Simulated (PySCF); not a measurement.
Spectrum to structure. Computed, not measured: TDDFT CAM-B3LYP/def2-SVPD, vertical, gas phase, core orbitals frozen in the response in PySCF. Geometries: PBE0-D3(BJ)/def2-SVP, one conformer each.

```tsv
state	E (eV)	f	main configurations (H = HOMO, L = LUMO)
S1	5.29	0.0031	H→L (92%)
S2	5.88	0.0090	H-1→L (86%)
S3	7.20	0.0068	H-2→L (92%)
S4	7.31	0.0005	H→L+1 (93%)
S5	7.70	0.031	H-3→L (87%)
S6	7.75	0.041	H-1→L+1 (33%), H-4→L (32%), H-6→L (16%)
S7	7.75	0.011	H-1→L+1 (49%), H-4→L (29%)
S8	7.94	0.012	H-5→L (66%), H-7→L (17%), H→L+2 (8%)
S9	7.98	0.012	H→L+2 (84%)
S10	8.08	0.0059	H→L+3 (76%)
```

Triplets computed (Tamm–Dancoff): 4.87, 5.34, 6.95, 7.16 eV.

Question: Which structure fits?
A. `B1[C@H]2CCC[C@@H]1CCC2`
B. `O(/C=C/C=C/C=C)C=O`
C. `COC(=O)C1C=CC=C1`

Answer: A. Its S1, at 5.29 eV, is the highest among the candidates; the nearest of the others has S1 at 4.99 eV. S1 is HOMO→LUMO (92%). Löwdin shares by element: HOMO carbon 38% or more, boron 19% (atoms not listed hold the other 42%); LUMO boron 43%, carbon 13% or more, hydrogen 9% or more (atoms not listed hold the other 35%). At the same level the other candidates give, for their lowest levels:
- `COC(=O)C1C=CC=C1`: 4.99 eV (f 0.057); 5.82 eV (f 0.011); 6.21 eV (f 0.004); 6.63 eV (f 0.005); 6.75 eV (f 0.048); HOMO -7.86, LUMO 0.21 eV
- `C=C/C=C/C=C/OC=O`: 4.60 eV (f 1.347); 5.72 eV (f 0.001); 6.00 eV (f 0.019); 6.19 eV (f 0.000); 6.34 eV (f 0.005); HOMO -7.35, LUMO -0.68 eV

Run times: 3 timed runs behind this (TDDFT CAM-B3LYP/def2-SVPD; inputs of 17 to 24 atoms) needed 2.2 to 9.1 min of wall time each, on one thread (processor not recorded).
